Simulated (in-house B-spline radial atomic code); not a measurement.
## RPA and G0W0 on r2SCAN0: the nobelium ion No⁺

Configuration [Rn] 5f14 7s1, highest spin, mean-field start r2SCAN0. Computed with an all-electron radial atomic-structure program (B-spline basis): all electrons, scalar-relativistic (spin-free one-electron X2C), finite nucleus, each spin shell either full or empty, empty states to l = 9 with an (l + 1/2)⁻⁴ tail; G0W0 by contour deformation at full frequency.

Without the two-electron picture change, the correlation of inner shells comes somewhat too large for so heavy an element.

RPA overbinds a lone outer s electron by self-correlation, and G0W0 tends to as well.

Command:
```bash
python run_gw.py task.json out
```
Settings (radii: box in bohr, nucleus in fm):
```
Z                        102
electrons                101
configuration            [Rn] 5f14 7s1
hamiltonian              x2c
method                   r2scan0
lmax                     9
rms_radius               5.89892
spin_polarised           True
box_radius               23.78
intervals                69
ion_configuration        [Rn] 5f14
```

Cost of the run: 31 s on 1 thread of Arm Neoverse N1, with other jobs on the host.

Energies (hartree):

| term | value |
| --- | --- |
| mean-field total | -36598.25499 |
| Hartree-Fock functional on these orbitals | -36588.81817 |
| direct second order | -11.243 |
| second-order exchange | 2.6934 |
| SOSEX correction | 2.5029 |

What is the RPA correlation energy, and what remains with SOSEX?

RPA gives -9.6624 hartree (-2.6 eV per electron); RPA + SOSEX gives -7.1596, and the second-order doubles -8.5498 hartree (no singles). SOSEX takes back 26 % of the RPA value.

Quasi-particle levels (eV):

```json
{"level": "7s up", "occupied": "yes", "mean field": "-10.742", "Σx - vxc": "-1.15", "Σc": "?", "QP weight": "?", "G0W0": "?"}
{"level": "7s down", "occupied": "no", "mean field": "-7.925", "Σx - vxc": "2.94", "Σc": "-1.69", "QP weight": "0.925", "G0W0": "-6.671"}
```

G0W0 = mean field + (Σx - vxc) + Σc, with Σc (partial-wave tail included) taken at the quasi-particle energy. Only the outer levels were computed. Levels of low weight are left out.

Where does G0W0 put 7s up?

At -13.121 eV, with Σc = -1.23 eV and a quasi-particle weight of 0.945. The tabulated removal energy is 12.93 ± 0.04 eV (NIST, tabulated theory); the calculation leaves out spin-orbit coupling, Breit and QED terms, and what these don't explain is the method's own error.

What does it cost to remove one electron (to [Rn] 5f14) by differences of total energies, each species on its own start (correlation terms add to the Hartree-Fock functional)?

r2SCAN0 12.623 eV, Hartree-Fock functional 11.715 eV, + RPA 13.061 eV, + RPA + SOSEX 12.629 eV, + second order 13.771 eV. Tabulated: 12.93 ± 0.04 eV (NIST, tabulated theory); the calculation leaves out spin-orbit coupling, Breit and QED terms, and what these don't explain is the method's own error.
